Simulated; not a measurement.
Frontier orbitals of C$_{3}$H$_{11}$MoN$_{3}$O (`C[O][Mo](=[NH])(=[NH])[N](C)C`).

Total charge 0; spin multiplicity 1. Correlated methods include outer-core shells of Mo, which these sets cover unevenly. Mo takes the def2 core potential. The geometry is a stationary point of PBE0-D4/def2-TZVP. It is one conformer, not always the lowest. Basis def2-TZVPP, the Gaussian-basis code of the program.

```tsv
functional	HOMO (eV)	LUMO (eV)
PBE	-5.25	-1.63
```

(1) Give HOMO and LUMO (eV) with LDA (SPW92), revPBE, BLYP, r2SCAN, B97M-V, PBE0, B3LYP, r2SCANh, r2SCAN0, HSE06 (plane-wave form), BHLYP, CAM-B3LYP, LC-ωPBE, ωB97X-V, ωB97M-V, HF. (An estimate is asked.)

Results:

(1) The calculation gave: 
| functional | HOMO | LUMO |
| --- | --- | --- |
| LDA (SPW92) | -5.41 | -1.81 |
| revPBE | -5.19 | -1.55 |
| BLYP | -5.14 | -1.52 |
| r2SCAN | -5.48 | -1.55 |
| B97M-V | -5.58 | -1.54 |
| PBE0 | -6.46 | -0.86 |
| B3LYP | -6.27 | -1.08 |
| r2SCANh | -5.93 | -1.26 |
| r2SCAN0 | -6.63 | -0.82 |
| HSE06 (plane-wave form) | -6.06 | -1.24 |
| BHLYP | -7.61 | 0.01 |
| CAM-B3LYP | -7.76 | 0.17 |
| LC-ωPBE | -9.02 | 1.26 |
| ωB97X-V | -8.71 | 1.18 |
| ωB97M-V | -8.64 | 1.05 |
| HF | -9.40 | 2.30 |

B3LYP here is the variant with VWN-RPA as its local correlation; programs differ in this. LC-ωPBE has ω = 0.4 bohr⁻¹. Positive LUMOs are unbound and depend on the basis.

Wall-clock times of runs on this molecule (19 atoms): PBE0-D4/def2-TZVPP single point, 3.9 s; LC-wPBE/def2-TZVPP single point, 4 s; wB97X-V/def2-TZVPP single point, 4.1 s; B97M-V/def2-TZVPP single point, 4.6 s; wB97M-V/def2-TZVPP single point, 8 s; PBE0-D4/def2-TZVP relaxation, 49 s. They ran on one NVIDIA H100 GPU, with 4 threads of AMD EPYC 7R13. The hosts and some GPUs were shared with other jobs. The program was a development build.
